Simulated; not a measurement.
Reactions of FH$_{5}$OSSi$_{2}$ (`O[SiH2][SiH](F)S`).

Isolated molecules relaxed with PBE0-D4/def2-TZVP; ΔE leaves out vibrations. CCSD(T)/CBS adds triple-zeta CCSD(T) − MP2 to the extrapolated MP2 energy (def2 sets, frozen cores). DFT in def2-TZVPP. For Ge outer-core shells are correlated without core-valence functions, which leaves a few kJ/mol of doubt a bond. Scalar relativity is left out up to krypton. Each species was taken in one conformer, which may not be the lowest. Close contacts that the SMILES don't draw, and that count in the energies: S···Al 2.53 Å in `F[SiH]([AlH2])S`.

```json
{"reaction": "`O[SiH2][SiH](F)S` + `O[SiH2][GeH3]` → `F[SiH](S)[GeH3]` + `O[SiH2][SiH2]O`", "PBE0-D4 (kJ/mol)": "-1", "r2SCAN-D4 (kJ/mol)": "-1", "CCSD(T)/CBS(def2) (kJ/mol)": "-1"}
{"reaction": "`O[SiH2][SiH](F)S` + `N[SiH]([SiH3])Cl` → `N[SiH](F)S` + `O[SiH2][SiH]([SiH3])Cl`", "PBE0-D4 (kJ/mol)": "-24", "r2SCAN-D4 (kJ/mol)": "-25", "CCSD(T)/CBS(def2) (kJ/mol)": "-26"}
{"reaction": "`O[SiH2][SiH](F)S` + `C[CH2][AlH2]` → `CC[SiH2]O` + `F[SiH]([AlH2])S`", "PBE0-D4 (kJ/mol)": "-27", "r2SCAN-D4 (kJ/mol)": "-28", "CCSD(T)/CBS(def2) (kJ/mol)": "-22"}
{"reaction": "`O[SiH2][SiH](F)S` + `C[SiH](N)[SiH2]N` → `N[SiH2][SiH](F)S` + `C[SiH](N)[SiH2]O`", "PBE0-D4 (kJ/mol)": "-8", "r2SCAN-D4 (kJ/mol)": "-7", "CCSD(T)/CBS(def2) (kJ/mol)": "-5"}
```

Largest T1 diagnostic: 0.013, for `F[SiH]([AlH2])S`.

Wall-clock times of runs on species here (8 to 15 atoms): PBE0-D4/def2-TZVPP single point (13 runs), 1.3 to 7 s each on 2 to 4 threads, plus one NVIDIA H100 GPU for one of the runs; PBE0-D4/def2-TZVP vibrational analysis (8 runs), 58 s to 3.4 min each on 2 to 4 threads. They ran on various AMD EPYC, Arm Neoverse and Intel Xeon processors (where recorded). Some hosts and some GPUs were shared, and the program was a development build.
